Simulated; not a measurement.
Values are calculated unless marked as measured or tabulated.
Ho II, 66 electrons, occupied as [Xe] 4f11 6s1.

Code: a radial shooting solver on a logarithmic mesh with Libxc functionals. Model: Dirac Kohn-Sham, PBE, spin-unpolarised, spherical densities, finite nucleus; open shells fill j = l - 1/2 first; Fermi nuclear charge, rms radius 5.2022 fm.

Energy parts (hartree):
part                       energy
total                 -12627.0783
kinetic                13890.8087
electron-nucleus      -31171.6172
Hartree                 4925.3766
exchange-correlation    -271.6464

Orbitals (lengths in bohr, moments of r in powers of bohr):
| orbital | occ. | eigenvalue (hartree) | <r^4> | <r> |
|---|---|---|---|---|
| 1s1/2 | 2 | -2037.012 | 9.258e-07 | 0.02074 |
| 2s1/2 | 2 | -340.7359 | 0.0001441 | 0.08754 |
| 2p1/2 | 2 | -324.3478 | 0.00008842 | 0.07290 |
| 2p3/2 | 4 | -292.8567 | 0.0001195 | 0.08007 |
| 3s1/2 | 2 | -76.27701 | 0.005497 | 0.2294 |
| 3p1/2 | 2 | -69.09937 | 0.004949 | 0.2191 |
| 3p3/2 | 4 | -62.52184 | 0.006194 | 0.2326 |
| 3d3/2 | 4 | -50.20525 | 0.004386 | 0.2054 |
| 3d5/2 | 6 | -48.76811 | 0.004700 | 0.2096 |
| 4s1/2 | 2 | -15.25337 | 0.1347 | 0.5188 |
| 4p1/2 | 2 | -12.40226 | 0.1519 | 0.5286 |
| 4p3/2 | 4 | -10.92774 | 0.1906 | 0.5596 |
| 4d3/2 | 4 | -6.23236 | 0.2682 | 0.5903 |
| 4d5/2 | 6 | -5.96489 | 0.2890 | 0.6013 |
| 4f5/2 | 6 | -0.37116 | 3.405 | 0.8405 |
| 4f7/2 | 5 | -0.33531 | 4.035 | 0.8616 |
| 5s1/2 | 2 | -2.08779 | 5.085 | 1.278 |
| 5p1/2 | 2 | -1.32162 | 8.919 | 1.444 |
| 5p3/2 | 4 | -1.13750 | 12.04 | 1.553 |
| 6s1/2 | 1 | -0.32878 | 351.1 | 3.675 |

The highest occupied level is 6s1/2 at -8.947 eV. Summed over all electrons, <r^2> = 53.52 bohr^2, which gives a Langevin (diamagnetic) susceptibility term of -42.4 x 10^-6 cm^3/mol. For comparison, the ionisation energy in NIST's Atomic Spectra Database is 11.78 eV (semi-empirical). In exact Kohn-Sham theory the highest level is minus the ionisation energy, but local and semilocal functionals leave it too shallow, through self-interaction and a potential that decays too fast; potentials with the right tail come closer. The electron density at the nucleus is 8.054e+05 e/bohr^3.

Beside tabulated values, note that spin-unpolarised runs miss the spin-polarisation part of the exchange energy of open shells.

The run behind this took 0.17 s of wall time on one thread (processor not recorded).
